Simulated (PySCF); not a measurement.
**Solvent effects on NMR parameters**

Atoms are numbered as in `[F:1][CH:2]([F:3])[CH2:4][c:5]1[cH:6][cH:7][cH:8][cH:9][cH:10]1`; H(Xn) means a hydrogen on atom n.

GIAO PBE0/pcSseg-1 in PySCF on one PBE0-D3(BJ)/def2-SVP conformer, non-relativistic, equivalent nuclei averaged. Solvents enter as an IEF-PCM continuum (chloroform with ε = 4.7, tetrahydrofuran with ε = 7.4, acetonitrile with ε = 35.7) around the gas-phase geometry. Shifts are referred to CFCl3, TMS computed in the same medium.

Gas phase, δ in ppm: F1/F3 -129.6, C5 138.3, C6/C10 136.2, C7/C9 134.2, C8 133.3, C2 120.1, C4 44.3, H(C7)/H(C9) 7.49, H(C6)/H(C10) 7.46, H(C8) 7.44, H(C2) 5.53, H(C4) 2.87. Dipole moment 2.01 D.

Q: How does each δ change in the continuum?

A: 
```tsv
atoms	environment	Δδ, chloroform	Δδ, tetrahydrofuran	Δδ, acetonitrile
F1/F3	fluorine of a CF2 group	-2.1	-2.4	-2.8
C5	substituted aromatic carbon	+1.6	+1.9	+2.3
C6/C10	aromatic CH	+1.0	+1.2	+1.5
C7/C9	aromatic CH	+1.0	+1.1	+1.3
C8	aromatic CH	+0.9	+1.0	+1.2
C2	sp3 CH bonded to 2 F	+1.4	+1.6	+1.9
C4	sp3 CH2 on an aromatic ring	-0.1	-0.1	-0.2
H(C7)/H(C9)	hydrogen on an aromatic CH	+0.14	+0.16	+0.20
H(C6)/H(C10)	hydrogen on an aromatic CH	+0.13	+0.16	+0.20
H(C8)	hydrogen on an aromatic CH	+0.14	+0.16	+0.19
H(C2)	hydrogen on an sp3 CH bonded to 2 F	+0.17	+0.19	+0.23
H(C4)	hydrogen on an sp3 CH2 on an aromatic ring	+0.14	+0.16	+0.20
```

Changes are relative to the gas phase. The dipole moment becomes 2.26 D in chloroform, 2.30 D in tetrahydrofuran, 2.37 D in acetonitrile.

Q: Which nuclei move most (in ppm), and what does the model miss?

A: F1/F3 (fluorine of a CF2 group, -2.8 ppm) in acetonitrile. A continuum only polarises the solute; specific hydrogen bonds, the anisotropy of aromatic solvents and changes of geometry or conformer are outside it.

Time and hardware: 4 timed runs behind this (PBE0/pcSseg-1 NMR shielding; inputs of 18 atoms) took 37 to 39 s of wall time each, on one thread (processor not recorded).
